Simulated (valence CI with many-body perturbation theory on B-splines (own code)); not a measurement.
## Hs103+: electric-dipole lines

Method: valence CI with perturbative core correlation (CI+MBPT): three valence electrons over a frozen Dirac-Fock core [He], a basis of 11 s, 11 p, 9 d, 7 f, 5 g, 2 h, 1 i functions for each j, with the one-electron correlation potential Σ1, the two-electron term Σ2, the three-electron term Σ3, Breit, model QED; selected CI, second order for the rest (own B-spline code, finite nucleus).

No measured spectrum was set against this ion. As an estimate, large intervals hold to a few tenths of a per cent, small ones and those within an open d or f shell to about a per cent.

Lines 201 to 250 of 275 in falling wavelength, among levels below 39594 eV, chosen from the strongest by gf and those to the six lowest levels. Wavelengths and rates use the calculated energies. Electric multipoles are in the length gauge, E1 and E2 with the static RPA response of the core. Weak lines are less certain than strong ones. Lines between different terms over intervals too small for the method are left out, as are lines whose strength nearly cancels. The highest levels of a list are the least certain.

Levels are named by their leading jj configuration (3d3/2^4 stands for four electrons in 3d with j = 3/2), which in mixed levels can hold well under half, so a name can repeat and another be missing. Letters in brackets count levels of one name in rising energy.

```tsv
λ vac (nm)	Upper	Lower	A (s⁻¹)	log gf	Branch %
0.04467	(2s 2p1/2 3s) J=1/2 [b]	(2s 2p1/2^2) J=1/2	1.14e+14	-2.16	6.0
0.04457	(2s 2p1/2 4s) J=3/2	(2s 2p1/2 2p3/2) J=5/2	4.58e+14	-1.26	33.4
0.04456	(2s 2p1/2 4s) J=1/2 [a]	(2s 2p1/2 2p3/2) J=3/2 [a]	5.80e+14	-1.46	42.8
0.04456	(2s 2p3/2 3s) J=5/2	(2s 2p1/2 2p3/2) J=5/2	2.47e+14	-1.35	17.3
0.04453	(2s^2 3s) J=1/2	(2s^2 2p1/2) J=1/2	3.54e+14	-1.68	16.0
0.04452	(2s^2 4s) J=1/2	(2s^2 2p3/2) J=3/2	6.94e+14	-1.38	47.1
0.04451	(2s 2p3/2 3s) J=1/2	(2s 2p1/2 2p3/2) J=3/2 [b]	4.45e+14	-1.58	12.8
0.04451	(2s 2p1/2 4s) J=3/2	(2s 2p1/2 2p3/2) J=3/2 [a]	5.76e+13	-2.16	4.2
0.04450	(2s 2p3/2 3s) J=5/2	(2s 2p1/2 2p3/2) J=3/2 [a]	2.31e+14	-1.39	16.1
0.04448	(2s 2p3/2 3s) J=3/2 [b]	(2s 2p1/2 2p3/2) J=3/2 [b]	1.72e+14	-1.69	8.6
0.04447	(2s 2p3/2 3s) J=3/2 [a]	(2s 2p1/2 2p3/2) J=5/2	3.41e+14	-1.39	12.8
0.04441	(2s 2p3/2 3s) J=3/2 [a]	(2s 2p1/2 2p3/2) J=3/2 [a]	5.36e+13	-2.20	2.0
0.04383	(2s 2p1/2 3p1/2) J=1/2 [a]	(2s^2 2p1/2) J=1/2	1.20e+15	-1.16	97.4
0.04383	(2p1/2 2p3/2 3p1/2) J=1/2	(2s 2p1/2 2p3/2) J=3/2 [b]	4.67e+14	-1.57	8.7
0.04381	(2p1/2 2p3/2 3p1/2) J=5/2	(2s 2p1/2 2p3/2) J=3/2 [b]	2.24e+15	-0.41	41.5
0.04378	(2s 2p1/2 3p1/2) J=3/2	(2s^2 2p1/2) J=1/2	3.19e+15	-0.44	99.1
0.04372	(2p1/2^2 3p1/2) J=1/2	(2s 2p1/2^2) J=1/2	4.84e+15	-0.56	99.3
0.04370	(2s 2p3/2 3p1/2) J=5/2	(2s^2 2p3/2) J=3/2	3.06e+15	-0.28	98.3
0.04369	(2s 2p3/2 3p1/2) J=3/2 [a]	(2s^2 2p3/2) J=3/2	1.22e+15	-0.85	97.3
0.04363	(2p1/2 2p3/2 3p1/2) J=3/2 [b]	(2s 2p1/2 2p3/2) J=3/2 [b]	1.16e+15	-0.88	21.6
0.04361	(2s 2p1/2 3p1/2) J=1/2 [b]	(2s^2 2p1/2) J=1/2	1.95e+15	-0.95	97.5
0.04360	(2p1/2 2p3/2 3p1/2) J=3/2 [a]	(2s 2p1/2 2p3/2) J=5/2	1.20e+15	-0.86	22.3
0.04360	(2p1/2 2p3/2 3p1/2) J=5/2	(2s 2p1/2 2p3/2) J=5/2	2.22e+15	-0.42	41.1
0.04355	(2p1/2 2p3/2 3p1/2) J=1/2	(2s 2p1/2 2p3/2) J=3/2 [a]	3.73e+15	-0.67	69.8
0.04355	(2p1/2 2p3/2 3p1/2) J=3/2 [a]	(2s 2p1/2 2p3/2) J=3/2 [a]	2.14e+15	-0.61	39.8
0.04354	(2p1/2 2p3/2 3p1/2) J=5/2	(2s 2p1/2 2p3/2) J=3/2 [a]	3.16e+14	-1.27	5.9
0.04346	(2s 2p3/2 3p1/2) J=1/2	(2s^2 2p3/2) J=3/2	2.98e+15	-0.77	77.8
0.04346	(2s 2p3/2 3p1/2) J=3/2 [b]	(2s^2 2p3/2) J=3/2	1.87e+15	-0.67	68.4
0.04342	(2p1/2 2p3/2 3p1/2) J=3/2 [b]	(2s 2p1/2 2p3/2) J=5/2	2.54e+15	-0.54	47.3
0.04336	(2p1/2 2p3/2 3p1/2) J=3/2 [b]	(2s 2p1/2 2p3/2) J=3/2 [a]	3.62e+14	-1.39	6.7
0.04295	(2s 2p1/2 4d3/2) J=3/2 [a]	(2s 2p1/2 2p3/2) J=3/2 [b]	1.33e+14	-1.83	6.4
0.04289	(2s 2p1/2 4d3/2) J=5/2	(2s 2p1/2 2p3/2) J=3/2 [b]	4.13e+13	-2.17	3.9
0.04288	(2s 2p1/2 4d3/2) J=3/2 [b]	(2s 2p1/2 2p3/2) J=3/2 [b]	1.02e+14	-1.95	2.4
0.04288	(2s 2p1/2 4d3/2) J=1/2	(2s 2p1/2 2p3/2) J=3/2 [b]	1.08e+14	-2.23	2.1
0.04268	(2s 2p1/2 4d3/2) J=5/2	(2s 2p1/2 2p3/2) J=5/2	3.07e+14	-1.30	29.0
0.04268	(2s 2p1/2 4d3/2) J=3/2 [a]	(2s 2p1/2 2p3/2) J=3/2 [a]	2.22e+14	-1.62	10.7
0.04267	(2s 2p1/2 4d3/2) J=3/2 [b]	(2s 2p1/2 2p3/2) J=5/2	7.91e+13	-2.06	1.9
0.04263	(2s^2 4d3/2) J=3/2	(2s^2 2p3/2) J=3/2	3.50e+14	-1.42	8.5
0.04263	(2s 2p1/2 4d3/2) J=5/2	(2s 2p1/2 2p3/2) J=3/2 [a]	1.77e+13	-2.54	1.7
0.04262	(2s 2p1/2 4d3/2) J=3/2 [b]	(2s 2p1/2 2p3/2) J=3/2 [a]	9.60e+13	-1.98	2.3
0.04257	(2s 2p1/2 4d5/2) J=5/2 [a]	(2s 2p1/2 2p3/2) J=3/2 [b]	4.86e+14	-1.10	14.8
0.04251	(2s 2p1/2 4d5/2) J=3/2	(2s 2p1/2 2p3/2) J=1/2	1.86e+15	-0.70	55.7
0.04251	(2s 2p1/2 4d5/2) J=5/2 [b]	(2s 2p1/2 2p3/2) J=3/2 [b]	1.68e+15	-0.56	50.7
0.04251	(2p1/2^2 4d5/2) J=5/2	(2p1/2^2 2p3/2) J=3/2	2.36e+15	-0.42	73.3
0.04250	(2s 2p1/2 4d5/2) J=3/2	(2s 2p1/2 2p3/2) J=3/2 [b]	4.32e+14	-1.33	12.9
0.04231	(2s 2p1/2 4d5/2) J=7/2	(2s 2p1/2 2p3/2) J=5/2	2.42e+15	-0.28	74.8
0.04231	(2s 2p1/2 4d5/2) J=5/2 [a]	(2s 2p1/2 2p3/2) J=3/2 [a]	1.97e+15	-0.50	59.7
0.04230	(2s 2p1/2 4d5/2) J=5/2 [b]	(2s 2p1/2 2p3/2) J=5/2	3.84e+14	-1.21	11.6
0.04226	(2s^2 4d5/2) J=5/2	(2s^2 2p3/2) J=3/2	2.50e+15	-0.40	75.5
0.04225	(2s 2p1/2 4d5/2) J=5/2 [b]	(2s 2p1/2 2p3/2) J=3/2 [a]	3.96e+14	-1.20	12.0
```

Run time: the calculation behind this took 2.7 min on one thread of Intel Xeon Platinum 8259CL (Skylake/Cascade Lake). The host was shared with other jobs, which can slow a run.
